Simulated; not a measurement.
Results of a calculation; reference values are marked as such.
Question: The mean radii <r> (bohr) of the occupied orbitals of an atom or ion are listed with their occupations. Level of theory: scalar-relativistic Kohn-Sham, LDA (Slater exchange, Perdew-Wang correlation), spin-polarised, spherical densities, point nucleus (a radial shooting solver on a logarithmic mesh with Libxc functionals).

| orbital | occ. | <r> |
|---|---|---|
| 1s up | 1 | 0.01177 |
| 1s down | 1 | 0.01177 |
| 2s up | 1 | 0.04941 |
| 2s down | 1 | 0.04941 |
| 2p up | 3 | 0.04752 |
| 2p down | 3 | 0.04752 |
| 3s up | 1 | 0.1279 |
| 3s down | 1 | 0.1279 |
| 3p up | 3 | 0.1347 |
| 3p down | 3 | 0.1347 |
| 3d up | 5 | 0.1231 |
| 3d down | 5 | 0.1231 |
| 4s up | 1 | 0.2745 |
| 4s down | 1 | 0.2745 |
| 4p up | 3 | 0.3005 |
| 4p down | 3 | 0.3005 |
| 4d up | 5 | 0.3104 |
| 4d down | 5 | 0.3104 |
| 4f up | 7 | 0.2996 |
| 4f down | 7 | 0.2996 |
| 5s up | 1 | 0.5548 |
| 5s down | 1 | 0.5547 |
| 5p up | 3 | 0.6319 |
| 5p down | 3 | 0.6317 |
| 5d up | 5 | 0.7293 |
| 5d down | 5 | 0.7291 |
| 6s up | 1 | 1.226 |
| 6s down | 1 | 1.226 |
| 6p up | 3 | 1.593 |
| 6p down | 3 | 1.587 |
| 5f up | 7 | 1.095 |
| 5f down | 6 | 1.091 |
| 7s up | 1 | 3.729 |
| 6d up | 1 | 4.070 |

Name the element and its charge. Open shells, if any, are filled with parallel spins first.

Answer: Z = 101, mendelevium, charge 0: Md in [Rn] 5f13 6d1 7s1. The 1s radius gives Z: for a bare nucleus <r> = (2 gamma + 1)/(2Z) with gamma = sqrt(1 - (Z/c)^2), 0.01164 bohr for Z = 101, and screening makes it slightly larger (0.01177 here). The occupations add up to 101, and the charge is Z minus that.

Time and hardware: the calculation behind this took 0.51 s (wall time) on one thread (processor not recorded).
